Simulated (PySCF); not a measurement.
A GIAO shielding run with PySCF 2.14.0 with density-fitted response routines (density fitting, non-relativistic, gas phase) on `Fc1c(F)c(F)c(F)c(F)c1F`, C$_{6}$F$_{6}$:

```
{"job": {"kind": "nmr", "xc": "PBE0", "basis": "pcSseg-1"}, "charge": 0, "multiplicity": 1}
F     -0.355501     2.699805    -0.007205
C     -0.181823     1.381565    -0.005230
C     -1.286442     0.532926    -0.031512
F     -2.515051     1.040271    -0.060238
C     -1.104605    -0.848234    -0.028448
F     -2.158559    -1.658232    -0.053692
C      0.181905    -1.381202     0.000209
F      0.355987    -2.699166     0.003165
C      1.286373    -0.532834     0.027180
F      2.514451    -1.041251     0.054904
C      1.104830     0.848305     0.024653
F      2.159633     1.657361     0.050187
```

Hardware: 1 thread of an Arm Neoverse V2, shared host. The job also computes population analyses, field gradients, ring-centre shieldings.

(1) How large is the calculation?

(2) How long does it take?

Answers

(1) 90 electrons, 204 basis functions and 1056 auxiliary functions.

(2) 32 s of wall time, with 12 SCF cycles and 5 response iterations. Times on a shared host scatter by some tens of per cent.
